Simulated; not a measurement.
Problem. Name a neutral molecule of B, C, Cl, Se and H with HOMO energy (PBE/def2-TZVPP) between -6.25 and -5.95 eV and zero-point energy (PBE0-D4/def2-TZVP) between 128 and 144 kJ/mol (PBE0-D4/def2-TZVP geometry).

Solution. `C[Se]BCl` (-6.24 eV, 136.3 kJ/mol). Other molecules can fit too; these were computed, each in one conformer that needn't be the lowest.

Wall-clock time of a run on this molecule: PBE0-D4/def2-TZVP vibrational analysis, 91 s. It ran on 4 threads of Arm Neoverse V1. Shared host; development build.
